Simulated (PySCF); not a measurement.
Compound: C₆H₁₃N.
SMILES with atom numbers: `[CH3:1][CH2:2][C@H:3]([CH3:4])[N:5]1[CH2:6][CH2:7]1` (hydrogens: H8, H9, H10 on C1; H11, H12 on C2; H13 on C3; H14, H15, H16 on C4; H17, H18 on C6; H19, H20 on C7)

Level: PBE0/pcSseg-1 and wB97X-D/def2-SVPD in PySCF, non-relativistic, on one gas-phase PBE0-D3(BJ)/def2-SVP geometry that isn't relaxed in the solvent. The solvent is an IEF-PCM continuum (Bondi radii, 1.10 Å for H, scaled by 1.2). Only the electrostatic response of the medium enters.

Gas phase at PBE0/pcSseg-1: HOMO -6.71 eV, LUMO 1.52 eV, dipole 1.09 D.

Q: What does the continuum do to the energy, the frontier levels and the dipole at PBE0/pcSseg-1 in chloroform and dimethylsulfoxide?

A: 
```
          solvent      ε  E(solvent) − E(gas) (kcal/mol)  polarisation term (kcal/mol)  distortion of the solute (kcal/mol)  HOMO (eV)  LUMO (eV)  dipole (D)
       chloroform  4.711                           -2.21                         -2.43                                 0.22      -6.77       1.66        1.45
dimethylsulfoxide  46.83                           -3.24                         -3.77                                 0.53      -6.82       1.71        1.69
```

Polarisation term: ½ Σ q·V over the induced surface charges. Distortion: the rise of the solute's own energy as its density leaves the gas-phase optimum. From chloroform to dimethylsulfoxide the lowering changes by a factor 1.47, Onsager's factor (ε − 1)/(2ε + 1) by 1.36 and ε itself by 9.9.

Q: Which radius a makes the point-dipole formula ΔE = −[(ε − 1)/(2ε + 1)]·μ²/a³ give the value in dimethylsulfoxide, with the gas-phase dipole?

A: μ = 0.428 au and |ΔE| = 0.00516 Eh give a = 1.37 Å; the farthest nucleus lies 3.43 Å from the centroid of the nuclei, so such a sphere wouldn't even hold the nuclei. The formula assumes a rigid point dipole at the centre of a sphere.

Q: Which Hirshfeld charges (PBE0/pcSseg-1) respond most in chloroform (means over atoms taken as equivalent)?

A: 
| atoms | environment | gas (e) | solvent (e) | change |
| --- | --- | --- | --- | --- |
| N5 | tertiary amine nitrogen | -0.116 | -0.130 | -0.014 |
| H13 | methine hydrogen | +0.021 | +0.026 | +0.005 |
| H18/H20 | methylene hydrogen | +0.044 | +0.048 | +0.004 |
| H17/H19 | methylene hydrogen | +0.045 | +0.048 | +0.003 |
| H12 | methylene hydrogen | +0.035 | +0.032 | -0.003 |
| C4 | methyl carbon | -0.121 | -0.123 | -0.002 |
| C2 | chain CH2 carbon | -0.070 | -0.071 | -0.001 |
| H8/H9/H10 | methyl hydrogen | +0.038 | +0.039 | +0.001 |
| C3 | sp3 carbon bound to nitrogen | +0.023 | +0.021 | -0.002 |
| C6/C7 | sp3 carbon bound to nitrogen | -0.050 | -0.051 | -0.001 |
| H11 | methylene hydrogen | +0.034 | +0.034 | 0.000 |
| H14/H15/H16 | methyl hydrogen | +0.039 | +0.039 | 0.000 |

Gas phase at wB97X-D/def2-SVPD: HOMO -8.64 eV, LUMO 2.46 eV, dipole 1.08 D.

Q: What does the continuum do to the energy, the frontier levels and the dipole at wB97X-D/def2-SVPD in chloroform and dimethylsulfoxide?

A: 
| solvent | ε | E(solvent) − E(gas) (kcal/mol) | polarisation term (kcal/mol) | distortion of the solute (kcal/mol) | HOMO (eV) | LUMO (eV) | dipole (D) |
| --- | --- | --- | --- | --- | --- | --- | --- |
| chloroform | 4.711 | -2.22 | -2.50 | 0.28 | -8.70 | 2.58 | 1.50 |
| dimethylsulfoxide | 46.83 | -3.31 | -4.01 | 0.70 | -8.76 | 2.61 | 1.79 |

Q: How does the static polarisability (wB97X-D/def2-SVPD, frozen core, with the continuum's full static response) change?

A: 
```json
{"medium": "gas", "isotropic (au)": "80.3", "principal values (au)": "70.7, 80.1, 90.3", "⟨r²⟩ of the electrons (bohr²)": "949.9"}
{"medium": "chloroform", "isotropic (au)": "99.1", "principal values (au)": "90.9, 99.7, 106.8", "⟨r²⟩ of the electrons (bohr²)": "949.3"}
{"medium": "dimethylsulfoxide", "isotropic (au)": "109.0", "principal values (au)": "104.0, 109.5, 113.5", "⟨r²⟩ of the electrons (bohr²)": "949.1"}
```

The isotropic value in dimethylsulfoxide is 1.36 times the gas-phase one; no cavity-field correction is applied. ⟨r²⟩ is taken about the centre of nuclear charge.

The values belong to the conformer `[CH3:1][CH2:2][C@H:3]([CH3:4])[N:5]1[CH2:6][CH2:7]1`: C1–C2–C3–C4 -63°, C2–C3–N5–C6 -83°.

The pairwise dispersion term of wB97X-D wasn't added to the energies; at a given geometry it leaves orbitals and properties as they are.

Wall-clock times with 20 atoms in the input: PBE0/pcSseg-1 NMR shielding (3 runs), 27 to 29 s each; TDDFT wB97X-D/def2-SVPD (3 runs), 53 s to 1.9 min each. They ran on one thread (processor not recorded). Each time covers all that its run computed.
